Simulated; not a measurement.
A nudged elastic band was laid between two geometries of BF2H4N + H2O (11 atoms, charge 0, multiplicity 1).

Computed with RKS PBE0-D4/def2-SVP.

| Property | Result |
| --- | --- |
| movable images | 5 |
| climbing image | yes |
| spring | 5.0 eV/Å² |
| optimiser | quadratic models (default) |
| start path | through a guess of the saddle point |
| force threshold | 0.05 eV/Å |
| iteration limit | 60 |
| end points | relaxed |

First end point:

```xyz
11
Properties=species:S:1:pos:R:3
B -0.342 -1.054 -0.483
H 0.650 -1.218 -1.186
F -1.472 -1.712 -0.904
F -0.100 -1.261 0.889
H 0.012 1.042 0.005
N -0.705 0.540 -0.559
H 2.146 0.887 1.046
O 1.239 1.040 1.334
H -0.707 0.882 -1.519
H -1.627 0.710 -0.153
H 0.906 0.145 1.528
```

Last end point:

```xyz
11
Properties=species:S:1:pos:R:3
B -1.037 -0.681 -0.208
H 3.284 -1.028 -0.460
F -0.354 -1.410 -1.076
F -1.193 -1.149 1.030
H 0.303 1.213 0.445
N -1.622 0.542 -0.575
H 2.737 -0.578 -0.174
O 1.067 0.794 0.860
H -1.600 0.869 -1.532
H -2.292 1.012 0.019
H 0.707 0.416 1.670
```

Q: Which bonds break or form, and what moves?

A: Bonds broken: B1–H2, H5–N6, H7–O8. Bonds formed: H2–H7, H5–O8. BF2H4N + H2O becomes BF2H2N + H2 + H2O.

Q: What energy profile does the band end with?

A: It converged. The highest image is number 3 of 0 to 6, 1.31 eV above the first end and 0.94 eV above the last; the last end lies 0.37 eV above the first. A vibrational analysis at the climbing image gives one clearly imaginary mode, 867i cm⁻¹: a first-order saddle point. The orbitals stay closed-shell, which can raise the energy where a bond breaks towards radicals; this wasn't checked here.

| image | path coordinate (Å) | energy (eV) | B1–H2 (Å) | H5–N6 (Å) | H7–O8 (Å) |
| --- | --- | --- | --- | --- | --- |
| 0 | 0.00 | 0.00 | 1.23 | 1.04 | 0.96 |
| 1 | 0.98 | 0.06 | 1.23 | 1.04 | 0.97 |
| 2 | 1.97 | 0.12 | 1.24 | 1.04 | 0.98 |
| 3 | 2.95 | 1.31 | 1.43 | 1.52 | 1.30 |
| 4 | 4.23 | 0.46 | 2.54 | 2.05 | 2.20 |
| 5 | 5.50 | 0.39 | 3.43 | 2.16 | 2.35 |
| 6 | 6.78 | 0.37 | 4.34 | 2.28 | 2.40 |

Q: What is the geometry of the highest image?

A: 
```xyz
11
Properties=species:S:1:pos:R:3
B -0.389 -0.909 -0.346
H 1.042 -0.911 -0.337
F -0.598 -1.634 -1.476
F -0.738 -1.508 0.826
H 0.357 1.123 0.350
N -0.835 0.545 -0.389
H 1.269 -0.135 0.177
O 1.341 1.026 0.749
H -0.957 0.883 -1.342
H -1.727 0.650 0.093
H 1.234 0.870 1.696
```

Q: What are the harmonic wavenumbers there?

A: 867i, 46, 276, 343, 374, 462, 510, 525, 598, 662, 807, 830, 922, 997, 1067, 1188, 1292, 1340, 1437, 1572, 1670, 1719, 2098, 2477, 3550, 3639, 3869 cm⁻¹.

The run took 6.9 min on 2 threads of Intel(R) Xeon(R) Platinum 8488C (Sapphire Rapids), on a shared host, peak memory 0.23 GiB.
